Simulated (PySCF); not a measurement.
Finite-field polarisability of Sr²⁺ (strontium, charge +2)

[Kr], closed-shell 1S. Computed with PySCF 2.14 in aug-cc-pwCVTZ-X2C with one added diffuse shell each of s, p, d, f type (11s10p8d4f, 109 functions), with scalar relativity by spin-free X2C-1e. Frozen: [Ar] 3d10. Energy changes in a uniform field (μhartree):

```tsv
axis	F (au)	HF	MP2	CCSD	CCSD(T)
x	0.0059	-100.839	-101.669	-101.660	-101.764
x	0.0118	-403.394	-406.717	-406.679	-407.097
```

Task: Derive α along x at CCSD(T) from the two fields.

Result: With ΔE = −αF²/2 − γF⁴/24, α = −(16 ΔE(F) − ΔE(2F))/(6F²) = 5.847 bohr³.

Task: And the mean polarisability at each level?

Result: HF 5.794, MP2 5.841, CCSD 5.841, CCSD(T) 5.847 bohr³.

The same two fields give the second hyperpolarisability, to two digits from the fit; its basis error is larger: HF 61, MP2 66, CCSD 66, CCSD(T) 66 au.
